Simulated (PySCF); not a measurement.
## ³¹P chemical shifts

- shielding tensors at PBE0/pcSseg-1 (GIAO)
- structure optimised with GFN2-xTB
- code: PySCF 2.14
- single conformer, in vacuum, non-relativistic, fast rotation and ring inversion assumed for equivalent nuclei

Shieldings were converted by a linear fit to measured shifts: ³¹P (scatter 18.1 ppm rms vs H3PO4, solution or neat liquid). Occasional misses reach two or three times the rms, and more in compound classes unlike the fitted ones.

Problem. Give the ³¹P shifts of `CCC[P@H](=O)C(C)(C)C`, `Cc1cpccc1N(C)C`, `O=C1CCP(P)CC1`, `CC[P@H](=O)C(C)(C)CC`.

Solution. 
```json
{"compound": "CCC[P@H](=O)C(C)(C)C", "environment": "phosphorus bonded to 2 C, O, H", "δ (ppm)": "18.1"}
{"compound": "Cc1cpccc1N(C)C", "environment": "phosphorus bonded to 2 C, in a 6-membered ring", "δ (ppm)": "165.0"}
{"compound": "[O:1]=[C:2]1[CH2:3][CH2:4][P:5]([PH2:6])[CH2:7][CH2:8]1", "environment": "P5: phosphorus bonded to 2 C, P, in a 6-membered ring", "δ (ppm)": "-57.8"}
{"compound": "[O:1]=[C:2]1[CH2:3][CH2:4][P:5]([PH2:6])[CH2:7][CH2:8]1", "environment": "P6: phosphorus bonded to P, 2 H", "δ (ppm)": "-185.9"}
{"compound": "CC[P@H](=O)C(C)(C)CC", "environment": "phosphorus bonded to 2 C, O, H", "δ (ppm)": "20.2"}
```

Problem. Order these by ³¹P shift, lowest first.
A. Cc1cccpc1N(C)C
B. CCC[P@@H](=S)c1ccsc1
C. C#CCP1(=S)CCSCC1
D. Cc1cpc(C)n1C1CC1
E. Cc1ccpcc1N(C)C

Solution. B (-4.7 ppm, phosphorus bonded to 2 C, S, H), C (26.2 ppm, phosphorus bonded to 3 C, S, in a 6-membered ring), D (99.8 ppm, phosphorus bonded to 2 C, in a 5-membered ring), A (170.2 ppm, phosphorus bonded to 2 C, in a 6-membered ring), E (187.6 ppm, phosphorus bonded to 2 C, in a 6-membered ring).

Run times: 9 timed runs behind this (PBE0/pcSseg-1 NMR shielding; inputs of 18 to 26 atoms) needed 55 s to 3.1 min of wall time each (median 73 s), on one thread of various Arm Neoverse and Intel Xeon processors (where recorded). Some hosts were shared with other jobs, which can slow a run.
